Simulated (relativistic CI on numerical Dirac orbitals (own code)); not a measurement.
# Energy levels of Lr XLII

Method of calculation: Dirac-Coulomb-Breit CI, separate exchange-only KLI orbitals for each configuration, model QED, unscaled Slater integrals (own radial code, finite nucleus).

Configuration list (outside the closed core [Kr] 4d10): 4f14 5s2, 4f14 5s 5p, 4f14 5s 5d, 4f14 5s 5f, 4f14 5p 5d, 4f14 5s 5g, 4f13 5s2 5p, 4f13 5s2 5d, 4f14 5p2, 4f13 5p3, 4f13 5p2 5d, 4f14 5d2, 4f13 5p 5d2, 4f13 5d3, 4f14 5f2, 4f13 5p 5f2, 4f13 5d 5f2. Double excitations out of closed p, d and f shells are left out; levels of such configurations are missing from the list, as are those of other unlisted configurations, and high levels can miss mixing partners.

| No. | Configuration | Term | J | E (eV) | % | Landé g | Lifetime (s) | jj configuration (%) |
| --- | --- | --- | --- | --- | --- | --- | --- | --- |
| 1 | 4f14 5s2 | 1S | 0 | 0.000 | 100 |  |  | closed (100) |
| 2 | 4f14 5s 5p | 3P° | 0 | 82.381 | 100 |  |  | 5s 5p1/2 (100) |
| 3 | 4f14 5s 5p | 3P° | 1 | 89.022 | 72 | 1.353 | 3.33e-11 | 5s 5p1/2 (100) |
| 4 | 4f14 5p2 | 3P | 0 | 186.452 | 68 |  | 6.04e-12 | 5p1/2^2 (100) |
| 5 | 4f14 5s 5p | 3P° | 2 | 239.527 | 100 | 1.496 | 4.57e-08 | 5s 5p3/2 (100) |
| 6 | 4f14 5s 5p | 1P° | 1 | 252.319 | 72 | 1.138 | 5.15e-13 | 5s 5p3/2 (99) |
| 7 | 4f14 5p2 | 3P | 1 | 337.287 | 100 | 1.497 | 6.66e-13 | 5p1/2 5p3/2 (100) |
| 8 | 4f14 5p2 | 1D | 2 | 338.672 | 64 | 1.160 | 1.04e-12 | 5p1/2 5p3/2 (97) |
| 9 | 4f13 5s2 5p | 3D | 3 | 366.812 | 56 | 1.200 | 1.06e-08 | 4f7/2^7 5p1/2 (100) |
| 10 | 4f13 5s2 5p | 3G | 4 | 367.408 | 42 | 1.074 | 3.81e-03 | 4f7/2^7 5p1/2 (100) |
| 11 | 4f14 5s 5d | 3D | 1 | 385.939 | 100 | 0.495 | 3.93e-13 | 5s 5d3/2 (100) |
| 12 | 4f14 5s 5d | 3D | 2 | 388.825 | 61 | 1.084 | 4.20e-13 | 5s 5d3/2 (80) |
| 13 | 4f13 5s2 5p | 3G | 3 | 389.653 | 75 | 0.815 | 9.86e-08 | 4f5/2^5 4f7/2^8 5p1/2 (100) |
| 14 | 4f13 5s2 5p | 3F | 2 | 391.806 | 36 | 0.927 | 2.16e-12 | 4f5/2^5 4f7/2^8 5p1/2 (83) |
| 15 | 4f14 5s 5d | 3D | 3 | 414.133 | 100 | 1.330 | 1.47e-12 | 5s 5d5/2 (100) |
| 16 | 4f14 5s 5d | 1D | 2 | 420.286 | 72 | 1.051 | 1.26e-12 | 5s 5d5/2 (95) |
| 17 | 4f14 5p 5d | 3F° | 2 | 473.227 | 75 | 0.757 | 8.97e-12 | 5p1/2 5d3/2 (100) |
| 18 | 4f14 5p 5d | 3D° | 1 | 486.468 | 52 | 0.824 | 2.94e-13 | 5p1/2 5d3/2 (100) |
| 19 | 4f14 5p2 | 3P | 2 | 496.017 | 64 | 1.315 | 3.43e-13 | 5p3/2^2 (99) |
| 20 | 4f14 5p2 | 1S | 0 | 502.279 | 68 |  | 3.77e-13 | 5p3/2^2 (100) |
| 21 | 4f14 5p 5d | 3P° | 2 | 508.522 | 48 | 1.282 | 1.35e-12 | 5p1/2 5d5/2 (100) |
| 22 | 4f14 5p 5d | 3F° | 3 | 508.853 | 50 | 1.108 | 1.79e-12 | 5p1/2 5d5/2 (98) |
| 23 | 4f13 5s2 5p | 3G | 5 | 523.846 | 100 | 1.194 | 4.41e-08 | 4f7/2^7 5p3/2 (100) |
| 24 | 4f13 5s2 5p | 1D | 2 | 524.541 | 54 | 1.055 | 2.10e-09 | 4f7/2^7 5p3/2 (99) |
| 25 | 4f13 5s2 5p | 1F | 3 | 526.034 | 43 | 1.133 | 1.25e-08 | 4f7/2^7 5p3/2 (100) |
| 26 | 4f13 5s2 5p | 3F | 4 | 527.690 | 71 | 1.175 | 4.21e-08 | 4f7/2^7 5p3/2 (100) |
| 27 | 4f13 5s2 5p | 3D | 1 | 545.233 | 100 | 0.488 | 4.56e-09 | 4f5/2^5 4f7/2^8 5p3/2 (100) |
| 28 | 4f13 5s2 5p | 3G | 4 | 547.577 | 53 | 1.031 | 4.35e-08 | 4f5/2^5 4f7/2^8 5p3/2 (100) |
| 29 | 4f13 5s2 5p | 3F | 2 | 548.960 | 54 | 0.867 | 5.68e-09 | 4f5/2^5 4f7/2^8 5p3/2 (99) |
| 30 | 4f13 5s2 5p | 3F | 3 | 550.293 | 49 | 0.989 | 3.75e-08 | 4f5/2^5 4f7/2^8 5p3/2 (100) |
| 31 | 4f14 5s 5f | 3F° | 3 | 587.873 | 68 | 1.054 | 1.11e-12 | 5s 5f5/2 (96) |
| 32 | 4f14 5s 5f | 3F° | 2 | 588.006 | 99 | 0.665 | 8.24e-13 | 5s 5f5/2 (99) |
| 33 | 4f14 5s 5f | 3F° | 4 | 594.855 | 99 | 1.247 | 1.31e-12 | 5s 5f7/2 (99) |
| 34 | 4f14 5s 5f | 1F° | 3 | 597.951 | 65 | 1.027 | 1.09e-12 | 5s 5f7/2 (95) |
| 35 | 4f14 5p 5d | 3D° | 2 | 634.992 | 50 | 1.034 | 2.57e-13 | 5p3/2 5d3/2 (98) |
| 36 | 4f14 5p 5d | 3P° | 0 | 637.215 | 100 |  | 2.61e-13 | 5p3/2 5d3/2 (100) |
| 37 | 4f14 5p 5d | 3P° | 1 | 638.529 | 61 | 1.120 | 2.56e-13 | 5p3/2 5d3/2 (99) |
| 38 | 4f14 5p 5d | 3F° | 3 | 640.378 | 46 | 1.109 | 2.41e-13 | 5p3/2 5d3/2 (91) |
| 39 | 4f14 5p 5d | 3F° | 4 | 657.329 | 99 | 1.247 | 6.41e-13 | 5p3/2 5d5/2 (99) |
| 40 | 4f14 5p 5d | 3P° | 2 | 662.373 | 47 | 1.243 | 5.12e-13 | 5p3/2 5d5/2 (99) |
| 41 | 4f13 5s2 5d | 3P° | 2 | 668.637 | 63 | 1.342 | 3.93e-13 | 4f7/2^7 5d3/2 (99) |
| 42 | 4f13 5s2 5d | 3H° | 5 | 670.470 | 50 | 1.030 | 3.90e-13 | 4f7/2^7 5d3/2 (99) |
| 43 | 4f13 5s2 5d | 3F° | 3 | 672.370 | 42 | 1.145 | 3.84e-13 | 4f7/2^7 5d3/2 (99) |
| 44 | 4f14 5p 5d | 3D° | 3 | 672.601 | 56 | 1.183 | 3.57e-13 | 5p3/2 5d5/2 (94) |
| 45 | 4f13 5s2 5d | 3G° | 4 | 673.366 | 45 | 1.068 | 3.83e-13 | 4f7/2^7 5d3/2 (99) |

Energies count from the lowest computed level; ° marks odd parity; lifetimes are radiative, by E1, M1, E2, M2, E3 decay to levels of this space only; some are left blank where a channel outside the calculation adds to the decay or the decay crosses a small, uncertain gap. Filled j subshells are mostly left out of the jj labels.

The mean weight of the leading LS term, summed over parents, in these 45 levels is 69 %, and that of the leading jj configuration (from the same eigenvectors) 98 %, so jj coupling describes them better and the LS labels are nominal.

At this charge energies of transitions that change n are usually good to better than 1 %, and those within a shell (Δn = 0) to a few per cent.

LS names give the leading component of a level, which can be under half, so a name can repeat, a term be missing and a line seem to break the LS rules.

Timing: the calculation behind this needed 4.5 s on one thread of Arm Neoverse N1. The host was shared with other jobs, which can slow a run.
